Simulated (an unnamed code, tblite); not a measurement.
Cost and result up the ladder for GeH3(NHEt) (C2H9GeN) (13 atoms). The state is a singlet with charge 0. Geometry: r2SCAN-D4/def2-SVP.

```xyz
13

Ge    0.6441   -0.0207    2.0744
H    -0.2511    0.3774    3.2556
H     1.0245   -1.5078    2.1378
H     1.9459    0.8201    2.1090
N    -0.3593    0.2116    0.5504
C     0.2375   -0.0524   -0.7514
C    -0.8249   -0.1358   -1.8384
H    -0.8902    1.0823    0.5481
H     1.0041    0.6998   -1.0464
H     0.7736   -1.0177   -0.6906
H    -1.5665   -0.9120   -1.5936
H    -0.3766   -0.3682   -2.8174
H    -1.3613    0.8235   -1.9375
```

The unnamed code on 4 threads of Intel Xeon 6975P-C on a shared host; xTB runs through tblite. Times are rough, summed over both states, and most runs start from the orbitals of an earlier one. PBE0-D4/def2-TZVP serves as the yardstick here, not as an exact answer. The other state is a triplet.

The xTB rows come from tblite.

xTB has no spin-polarisation term.

```json
{"level": "GFN2-xTB", "functions": "30", "vertical triplet (eV)": "7.65", "difference from PBE0-D4/def2-TZVP (eV)": "2.28"}
{"level": "GFN1-xTB", "functions": "39", "vertical triplet (eV)": "5.95", "difference from PBE0-D4/def2-TZVP (eV)": "0.58"}
{"level": "PBE-D4/def2-TZVP", "functions": "195", "wall time": "2.7 s", "vertical triplet (eV)": "5.14", "difference from PBE0-D4/def2-TZVP (eV)": "-0.22"}
{"level": "PBE0-D4/def2-TZVP (with forces)", "functions": "195", "wall time": "4.7 s", "vertical triplet (eV)": "5.36", "difference from PBE0-D4/def2-TZVP (eV)": "0.00"}
{"level": "r2SCAN-D4/def2-TZVP", "functions": "195", "wall time": "5.3 s", "vertical triplet (eV)": "5.21", "difference from PBE0-D4/def2-TZVP (eV)": "-0.15"}
```
